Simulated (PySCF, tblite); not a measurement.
Isomers of C6H8OS2Si, one GFN2-xTB conformer each. Single-point energies are computed at PBE0/pcSseg-1 (PySCF, gas phase, no added dispersion term), electronic only.

Task: Rank them by PBE0/pcSseg-1 energy, lowest first (kJ/mol).
A. `[O:1]=[C:2]1[C@@H:3]2[C@@H:4]([SH:5])[C@H:6]3[C@@H:7]2[C@@:8]13[S:9][SiH3:10]` with C3–C4–S5–H 166°, C7–C8–S9–Si10 113°
B. `[CH3:1][C:2]1=[C:3]([S:4][SiH3:5])[C:6](=[S:7])[CH2:8][C:9]1=[O:10]` with C2–C3–S4–Si5 179°
C. `[OH:1][c:2]1[cH:3][cH:4][c:5]([SH:6])[cH:7][c:8]1[S:9][SiH3:10]` with H–O1–C2–C3 -175°, C4–C5–S6–H 178°, C7–C8–S9–Si10 -86°
D. `[O:1]=[CH:2][CH2:3][S:4][SiH2:5][c:6]1[cH:7][cH:8][cH:9][s:10]1` with O1–C2–C3–S4 -89°, C2–C3–S4–Si5 67°, C3–S4–Si5–C6 163°, S4–Si5–C6–C7 2°
E. `[OH:1][c:2]1[cH:3][cH:4][c:5]([Si@@H:6]2[CH2:7][CH2:8][S:9]2)[s:10]1` with H–O1–C2–C3 179°, C4–C5–Si6–C7 81°, C5–Si6–C7–C8 -120°, Si6–C7–C8–S9 10°, C7–C8–S9–Si6 -9°, C5–Si6–S9–C8 125°
F. `[CH:1]#[C:2]/[C:3]([S:4][CH3:5])=[C:6](/[CH:7]=[O:8])[S:9][SiH3:10]` with C2–C3–S4–C5 2°, C3–C6–C7–O8 180°, C3–C6–S9–Si10 -179°

Result: C (0.0), E (20.6), B (44.5), D (48.7), A (255.0), F (293.3).

As drawn, the lowest has an aromatic ring, an O–H bond and an S–H bond, which the highest lacks; the highest has a C=O bond, a C≡C bond and a C=C bond outside aromatic rings, which the lowest lacks. Neighbours about 10 kJ/mol apart or less (CC1=C(S[SiH3])C(=S)CC1=O and O=CCS[SiH2]c1cccs1) can change places with a better method, another conformer or zero-point energy. GFN2-xTB itself gives, in the same order: 0.0, 100.3, 48.6, 124.9, 184.9, 254.1. Both levels put the same isomer lowest; measured from each level's own lowest isomer, the values differ by up to 79.7 kJ/mol (Oc1ccc([Si@@H]2CCS2)s1: 100.3 against 20.6).

Task: Which frontier levels, dipoles and rotational constants go with these structures?

Result: 
| SMILES | HOMO (eV, PBE0/pcSseg-1) | LUMO (eV) | dipole (D) | A, B, C (MHz) |
| --- | --- | --- | --- | --- |
| Oc1ccc(S)cc1S[SiH3] | -6.10 | -0.86 | 2.15 | 1327, 532.7, 424.3 |
| Oc1ccc([Si@@H]2CCS2)s1 | -6.46 | -0.86 | 2.85 | 2486, 422.9, 390.2 |
| CC1=C(S[SiH3])C(=S)CC1=O | -7.00 | -3.43 | 1.67 | 1421, 643.0, 447.7 |
| O=CCS[SiH2]c1cccs1 | -7.10 | -1.21 | 1.89 | 2314, 419.1, 365.0 |
| O=C1[C@@H]2[C@@H](S)[C@H]3[C@@H]2[C@@]13S[SiH3] | -6.77 | -0.45 | 1.91 | 2474, 480.9, 427.5 |
| C#C/C(SC)=C(/C=O)S[SiH3] | -6.09 | -2.90 | 5.25 | 1732, 511.0, 397.8 |

Task: What happens when harmonic zero-point energies from GFN2-xTB frequencies are added?

Result: 
| SMILES | ZPE (kJ/mol) | electronic (kJ/mol) | with ZPE (kJ/mol) |
| --- | --- | --- | --- |
| Oc1ccc(S)cc1S[SiH3] | 303.3 | 0.0 | 0.0 |
| Oc1ccc([Si@@H]2CCS2)s1 | 325.4 | 20.6 | 42.7 |
| CC1=C(S[SiH3])C(=S)CC1=O | 309.7 | 44.5 | 50.9 |
| O=CCS[SiH2]c1cccs1 | 314.1 | 48.7 | 59.5 |
| O=C1[C@@H]2[C@@H](S)[C@H]3[C@@H]2[C@@]13S[SiH3] | 305.9 | 255.0 | 257.6 |
| C#C/C(SC)=C(/C=O)S[SiH3] | 299.1 | 293.3 | 289.1 |

The zero-point energies span 26.3 kJ/mol. The order is unchanged.

Wall time of the runs with 18 atoms in the input: PBE0/pcSseg-1 NMR shielding in PySCF (5 runs), 57 to 73 s each. They ran on one thread of Arm Neoverse V1 or Arm Neoverse V2. The hosts were shared with other jobs, which can slow a run.
